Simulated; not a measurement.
CH$_{4}$Cl$_{2}$OZr (`[CH3][Zr]([OH])([Cl])[Cl]`). The species carries charge 0 and has multiplicity 1. Zr takes the def2 core potential.

```xyz
9

C    -1.2397    0.1929   -0.6466
Zr    0.4747   -0.0796    0.6948
O     1.9575   -0.2858   -0.4593
Cl    0.6095    1.8739    1.9952
Cl    0.0296   -2.0191    1.9458
H    -1.3658   -0.6751   -1.3031
H    -1.1079    1.0802   -1.2756
H    -2.1593    0.3189   -0.0636
H     2.8012   -0.4063   -0.8876
```

Problem. List the harmonic frequencies (cm⁻¹, unscaled) at PBE0-D4/def2-TZVP. (Best estimate.)

Solution. Computed: 93, 95, 111, 120, 141, 155, 244, 296, 379, 402, 501, 516, 535, 748, 1171, 1408, 1410, 3017, 3108, 3110, 3985.

Problem. Is this a minimum?

Solution. Yes, all 21 modes are real.

Problem. Give the ideal-gas thermochemistry at 298.15 K and 1 bar (rigid rotor, harmonic oscillator; point group Cs, symmetry number 1).

Solution. Zero-point energy 128.9 kJ/mol; H(298) − E = 155.9 kJ/mol; entropy 405.8 J/(mol·K), of which translation 174.6, rotation 121.3, vibration 110.0; G(298) − E = 34.9 kJ/mol. Modes under 100 cm⁻¹ are hindered rotations or soft bends, so the harmonic entropy is rough.

Problem. Rotational constants (cm⁻¹)?

Solution. 0.06782, 0.04586, 0.03889.

Wall times of runs on this molecule (9 atoms): PBE0-D4/def2-TZVP relaxation, 31 s; PBE0-D4/def2-TZVP vibrational analysis, 1.7 min. They ran on 4 threads of Intel Xeon Platinum 8581C. The hosts were shared with other jobs. The program was a development build.
